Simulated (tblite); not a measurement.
C$_{4}$F$_{5}$, charge +1, singlet, geometry from GFN2-xTB (a state made from the parent by changing its charge); GFN1-xTB (tblite).

The tblite input:
```
$ tblite run mol.xyz --method gfn1 --charge 1 --spin 0 --grad --json tblite.json --no-restart

# file mol.xyz
9

F      2.74319844     0.80424423     0.24597175
C      1.89924300    -0.14719018     0.45865476
F      2.36405156    -1.08724520     1.20896925
C      0.64006218    -0.09860538     0.05832470
C     -0.52668321    -0.19666362    -0.59364375
F     -0.63406909    -0.77543006    -1.77271807
C     -1.74391453     0.32039394    -0.05729816
F     -2.85123199     0.23536623    -0.66027478
F     -1.80108722     0.90444162     1.06736016
```

Output, abridged:

```
xTB calculator
 | screened Coulomb repulsion
 | Coulomb electrostatics
 |  * isotropic Klopman-Ohno-Mataga-Nishimoto electrostatics
 |  * onsite third-order electrostatics
 | DFT-D3(BJ) dispersion correction

halogen bonding energy    0.0000000000000E+00 Eh
repulsion energy          1.9074059277839E-01 Eh
dispersion energy        -2.7135666374966E-03 Eh
number of electrons       5.0000000000000E+01 e
integral cutoff           1.7350510997663E+01 bohr

------------------------------------------------------------
  cycle        total energy    energy error   density error
------------------------------------------------------------
      1     -33.01518012665  -3.3203207E+01   6.9114003E-01
      2     -33.44757637159  -4.3239624E-01   3.8099781E-01
      3     -33.46665066170  -1.9074290E-02   2.4738750E-01
      4     -33.47742540116  -1.0774739E-02   9.7295286E-02
      5     -33.49853715892  -2.1111758E-02   8.7644396E-03
      6     -33.49876101570  -2.2385678E-04   1.9850110E-03
      7     -33.49876115965  -1.4395629E-07   1.1853356E-03
      8     -33.49876282173  -1.6620715E-06   2.7062669E-04
      9     -33.49876287948  -5.7751564E-08   7.2320289E-05
     10     -33.49876289180  -1.2327483E-08   2.2287351E-05
     11     -33.49876289291  -1.1043682E-09   2.7083337E-06
------------------------------------------------------------

electronic energy        -3.3686789919050E+01 Eh
total energy             -3.3498762892909E+01 Eh

Post processing:
 | Mayer-Wiberg bond orders

[Info] Tight-binding results written to 'tblite.txt'
[Info] JSON dump of results written to 'tblite.json'
```
